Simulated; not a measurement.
Nudged elastic band run: C$_{3}$H$_{5}$BSi

Input:

```yaml
crystal:
  periodic: [false, false, false]
  atoms:
    - { symbol: B, position_ang: [-0.863765, 0.404139, -0.865039] }
    - { symbol: C, position_ang: [-0.603516, -0.919809, -1.365145] }
    - { symbol: C, position_ang: [0.199542, -0.749773, -0.236215] }
    - { symbol: C, position_ang: [1.066047, -0.837985, 0.816879] }
    - { symbol: Si, position_ang: [0.380842, 0.807145, 1.000737] }
    - { symbol: H, position_ang: [-1.454606, 1.45129, -0.97182] }
    - { symbol: H, position_ang: [-0.761588, -1.726835, -2.085328] }
    - { symbol: H, position_ang: [1.720843, -1.64159, 1.165817] }
    - { symbol: H, position_ang: [-0.715396, 1.119734, 1.977973] }
    - { symbol: H, position_ang: [1.114698, 2.042384, 0.565041] }
magnetization:
  spin_polarized: true
basis:
  gaussian: { orbitals: def2-SVP }
hamiltonian:
  xc: pbe
  dispersion: d4
neb:
  order_check: false
  images: 5
  f_tol: 0.05
  max_iterations: 60
  final_atoms:
    - { symbol: B, position_ang: [-0.82641921, 0.50403621, -0.73111866] }
    - { symbol: C, position_ang: [-0.44697484, -0.95874128, -0.82519159] }
    - { symbol: C, position_ang: [0.56536102, -1.36690594, 0.12603747] }
    - { symbol: C, position_ang: [1.21765495, -0.2007968, 0.37283278] }
    - { symbol: Si, position_ang: [0.10496288, 1.24812776, 0.88885661] }
    - { symbol: H, position_ang: [-1.21895922, 1.19041167, -1.65504869] }
    - { symbol: H, position_ang: [-0.62461008, -1.59932259, -1.71280865] }
    - { symbol: H, position_ang: [0.88231361, -2.38796151, 0.40242878] }
    - { symbol: H, position_ang: [-0.3206602, 0.9180589, 2.2922463] }
    - { symbol: H, position_ang: [0.75043209, 2.60179357, 0.84466565] }
  initial_path:
    images:
      - { positions_ang: [[-0.863765, 0.404139, -0.865039], [-0.603516, -0.919809, -1.365145], [0.199542, -0.749773, -0.236215], [1.066047, -0.837985, 0.816879], [0.380842, 0.807145, 1.000737], [-1.454606, 1.45129, -0.97182], [-0.761588, -1.726835, -2.085328], [1.720843, -1.64159, 1.165817], [-0.715396, 1.119734, 1.977973], [1.114698, 2.042384, 0.565041]] }
      - { positions_ang: [[-0.79886086, 0.46157856, -0.85274955], [-0.47091665, -0.88061154, -1.32287246], [0.32274525, -0.83241518, -0.24599966], [1.11960956, -0.7562636, 0.82564273], [0.34117246, 0.87166337, 0.94010306], [-1.5816696, 1.29016066, -0.9953498], [-0.7650445, -1.67527875, -1.95408203], [1.45907065, -1.73480775, 1.00310643], [-0.68740467, 1.13382743, 1.99775313], [1.14439935, 2.07084679, 0.60734816]] }
      - { positions_ang: [[-0.73395672, 0.51901813, -0.84046011], [-0.3383173, -0.84141408, -1.28059992], [0.44594849, -0.91505735, -0.25578433], [1.17317213, -0.67454219, 0.83440646], [0.30150293, 0.93618173, 0.87946912], [-1.70873319, 1.12903132, -1.0188796], [-0.76850099, -1.62372249, -1.82283605], [1.19729831, -1.8280255, 0.84039585], [-0.65941334, 1.14792086, 2.01753327], [1.17410069, 2.09930957, 0.64965531]] }
      - { positions_ang: [[-0.66905259, 0.57645769, -0.82817066], [-0.20571795, -0.80221662, -1.23832738], [0.56915174, -0.99769953, -0.26556899], [1.22673469, -0.59282079, 0.84317018], [0.26183339, 1.0007001, 0.81883518], [-1.83579679, 0.96790198, -1.04240939], [-0.77195749, -1.57216624, -1.69159008], [0.93552596, -1.92124325, 0.67768528], [-0.63142201, 1.16201429, 2.0373134], [1.20380204, 2.12777236, 0.69196247]] }
      - { positions_ang: [[-0.72150813, 0.5523172, -0.79582], [-0.28613691, -0.8543915, -1.10061545], [0.56788817, -1.12076833, -0.1350335], [1.22370811, -0.46214612, 0.68639105], [0.20954322, 1.08317599, 0.84217566], [-1.63018427, 1.04207188, -1.24662249], [-0.72284168, -1.58121836, -1.69866293], [0.91778851, -2.076816, 0.58593311], [-0.52783474, 1.08069582, 2.12229103], [1.05267872, 2.28577943, 0.74286353]] }
      - { positions_ang: [[-0.77396367, 0.5281767, -0.76346933], [-0.36655587, -0.90656639, -0.96290352], [0.56662459, -1.24383714, -0.00449802], [1.22068153, -0.33147146, 0.52961191], [0.15725305, 1.16565188, 0.86551614], [-1.42457175, 1.11624177, -1.45083559], [-0.67372588, -1.59027047, -1.70573579], [0.90005106, -2.23238875, 0.49418095], [-0.42424747, 0.99937736, 2.20726867], [0.90155541, 2.4437865, 0.79376459]] }
      - { positions_ang: [[-0.82641921, 0.50403621, -0.73111866], [-0.44697484, -0.95874128, -0.82519159], [0.56536102, -1.36690594, 0.12603747], [1.21765495, -0.2007968, 0.37283278], [0.10496288, 1.24812776, 0.88885661], [-1.21895922, 1.19041167, -1.65504869], [-0.62461008, -1.59932259, -1.71280865], [0.88231361, -2.38796151, 0.40242878], [-0.3206602, 0.9180589, 2.2922463], [0.75043209, 2.60179357, 0.84466565]] }
```

Launched with:

```bash
$ dft run input.yaml --threads 2 --pin off --max-ram 3072MiB --backend cpu --events-out ev --progress --plain --runs-dir out
```

Output, in part (warnings, iteration lines, the closing report on the highest movable image, with atoms numbered from 0):

```
NEB end point (image 0): max|allowed force component| = 1.816e-2 eV/Å (the criterion of neb.relax_end_points is 1.000e-2)
NEB end point (image 6): max|allowed force component| = 1.644e-2 eV/Å (the criterion of neb.relax_end_points is 1.000e-2)
NEB iter   1: max|band force component| = 7.314e0 eV/Å  barrier→ = 3.6483 eV  barrier← = 2.6382 eV  Δτ_max = 0.1936 Å  (514 SCF iters)
NEB iter   2: max|band force component| = 2.424e0 eV/Å  barrier→ = 2.6101 eV  barrier← = 1.6000 eV  Δτ_max = 0.1975 Å  (230 SCF iters)
NEB iter   3: max|band force component| = 8.929e-1 eV/Å  barrier→ = 2.1387 eV  barrier← = 1.1287 eV  Δτ_max = 0.2000 Å  (328 SCF iters)
NEB iter   4: max|band force component| = 6.737e-1 eV/Å  barrier→ = 2.0485 eV  barrier← = 1.0384 eV  Δτ_max = 0.1997 Å  (206 SCF iters)
NEB iter   5: max|band force component| = 6.485e-1 eV/Å  barrier→ = 1.9943 eV  barrier← = 0.9842 eV  Δτ_max = 0.0868 Å  (173 SCF iters)
NEB iter   6: max|band force component| = 1.202e0 eV/Å  barrier→ = 1.9962 eV  barrier← = 0.9862 eV  CI = image 4  Δτ_max = 0.1982 Å  (183 SCF iters)
NEB iter   7: max|band force component| = 2.090e0 eV/Å  barrier→ = 2.2898 eV  barrier← = 1.2797 eV  CI = image 4  Δτ_max = 0.2000 Å  (190 SCF iters)
NEB iter   8: max|band force component| = 8.666e-1 eV/Å  barrier→ = 2.5845 eV  barrier← = 1.5745 eV  CI = image 4  Δτ_max = 0.0931 Å  (180 SCF iters)
NEB iter   9: max|band force component| = 6.962e-1 eV/Å  barrier→ = 2.5727 eV  barrier← = 1.5626 eV  CI = image 4  Δτ_max = 0.0630 Å  (171 SCF iters)
NEB iter  10: max|band force component| = 2.604e-1 eV/Å  barrier→ = 2.5520 eV  barrier← = 1.5420 eV  CI = image 4  Δτ_max = 0.0616 Å  (181 SCF iters)
NEB iter  11: max|band force component| = 9.111e-2 eV/Å  barrier→ = 2.5447 eV  barrier← = 1.5346 eV  CI = image 4  Δτ_max = 0.0359 Å  (183 SCF iters)
NEB iter  12: max|band force component| = 1.004e-1 eV/Å  barrier→ = 2.5425 eV  barrier← = 1.5324 eV  CI = image 4  Δτ_max = 0.0179 Å  (180 SCF iters)
NEB iter  13: max|band force component| = 6.699e-2 eV/Å  barrier→ = 2.5416 eV  barrier← = 1.5315 eV  CI = image 4  Δτ_max = 0.0151 Å  (182 SCF iters)
NEB iter  14: max|band force component| = 5.033e-2 eV/Å  barrier→ = 2.5414 eV  barrier← = 1.5313 eV  CI = image 4  Δτ_max = 0.0127 Å  (165 SCF iters)
NEB iter  15: max|band force component| = 1.198e-1 eV/Å  barrier→ = 2.5415 eV  barrier← = 1.5314 eV  CI = image 4  Δτ_max = 0.0039 Å  (159 SCF iters)
NEB iter  16: max|band force component| = 2.897e-2 eV/Å  barrier→ = 2.5413 eV  barrier← = 1.5312 eV  CI = image 4  Δτ_max = 0.0000 Å  (377 SCF iters)
Total energy: -11726.05057666 eV, -430.9244104897 hartree
Atom 0 at    -0.779046     0.568120    -0.930603 Å, force     0.000922    -0.001759    -0.001817 eV/Å
Atom 1 at    -0.413466    -0.895703    -1.059973 Å, force    -0.004652     0.005526    -0.000098 eV/Å
Atom 2 at     0.650284    -1.088044    -0.159702 Å, force     0.003101    -0.000307     0.004299 eV/Å
Atom 3 at     1.571615    -0.438050     0.527748 Å, force    -0.001409    -0.000325    -0.002519 eV/Å
Atom 4 at     0.268260     1.092285     0.765506 Å, force    -0.000793    -0.001884     0.002402 eV/Å
Atom 5 at    -1.666699     1.147531    -1.525048 Å, force     0.003592    -0.002694     0.002622 eV/Å
Atom 6 at    -0.949528    -1.702074    -1.579842 Å, force     0.001047     0.001563     0.000311 eV/Å
Atom 7 at     0.808103    -1.761637     0.846437 Å, force    -0.000452     0.002058    -0.000941 eV/Å
Atom 8 at    -0.473321     0.696850     2.016310 Å, force    -0.000465    -0.001030    -0.001184 eV/Å
Atom 9 at     1.066899     2.329422     1.102065 Å, force    -0.000892    -0.001147    -0.003074 eV/Å
Dipole moment:    -0.101553    -0.252299     0.209700 e Å
```

The forces met the threshold. Neighbouring images differ by up to 1.5 eV, so the band resolves the path poorly. A vibrational analysis at the climbing image gives one clearly imaginary mode, 1052i cm⁻¹: a first-order saddle point. The orbitals were unrestricted but ended closed-shell.

Final band (atoms are numbered from 1 in the order of the input):

```csv
image,path coordinate (Å),energy (eV),B1–C3 (Å),C3–Si5 (Å),C4–H8 (Å)
0,0.00,0.00,1.69,2.00,1.09
1,0.60,0.10,1.79,2.07,1.10
2,1.21,0.28,2.03,2.20,1.10
3,1.81,1.08,2.12,2.25,1.15
4,2.41,2.54,2.32,2.40,1.56
5,3.17,1.26,2.44,2.59,2.11
6,3.92,1.01,2.48,2.76,2.21
```

Run time: 4.1 min on 2 threads of AMD EPYC 7R43 64-Core Processor (Zen 3) (shared host), peak memory 0.27 GiB.
